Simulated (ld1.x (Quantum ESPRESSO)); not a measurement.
## Ranking TM semilocal potentials for astatine (At)

All share these settings but for the change named:

- Element: At (Z = 85)
- Generator: ld1.x (Quantum ESPRESSO) 7.5
- Type: norm-conserving Troullier–Martins (semilocal form)
- Functional: BP86
- Relativity: scalar-relativistic
- Frozen core: [Xe] 4f14 5d10
- Valence charge: 7
- Reference configuration: 6s1 6p6
- Partial waves: 6p (bound): rc 2.00 bohr; 6s (bound): rc 1.50 bohr
- Local potential: the s channel
- Core correction: a·sin(br)/r model core inside 0.90 bohr

Test errors are all-electron minus pseudo excitation energies from the reference, over 6s2 6p5; 6s2 6p4; 6s2 6p3; 6s2 6p5.3; 6s2 6p2; 6s2 6p1; 6s1 6p5. None of these files shows a bound ghost.

The base gives 194.5 meV.

Of 6 variants that were run, those that failed, showed a ghost or another fault, or gave nearly equal values are left out.

A variant can come out equal or close to the base, since the largest error may sit in a test that the change hardly touches while other tests move.

Question: Rank these variants by their largest absolute test error, smallest first.
A. wave 6p (bound): rc 2.00 bohr becomes 6p (bound): rc 1.58 bohr
B. wave 6p (bound): rc 2.00 bohr becomes 6p (bound): rc 3.02 bohr
C. wave 6p (bound): rc 2.00 bohr becomes 6p (bound): rc 2.54 bohr

Answer: A (139.9 meV), C (211.5 meV), B (333.6 meV).

Cost: 4 timed runs behind this needed 1.9 to 2.7 s of wall time each, on one thread (processor not recorded).
